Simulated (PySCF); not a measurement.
Computed with PBE0-D3(BJ)/def2-TZVP in PySCF 2.14.0. Isolated molecules, 0 K electronic values unless said otherwise. Delta-SCF ions had no search for a lower state. 

Reference species (SMILES): `CC1[SiH2]C=CC=1` (neutral, multiplicity 1).

```yaml
LUMO: -1.37 eV
dipole_moment: 0.69 D
vertical ionisation energy (Delta-SCF): 8.36 eV
```

Changed species: `C1[SiH](C)C=CC=1`.

What does the change do to the LUMO, dipole moment and vertical ionisation energy (Delta-SCF)?

the LUMO falls by 0.05 eV, to -1.42 eV; the dipole moment drops by 0.07 D, to 0.62 D; the vertical ionisation energy (Delta-SCF) goes up by 0.21 eV, to 8.57 eV.
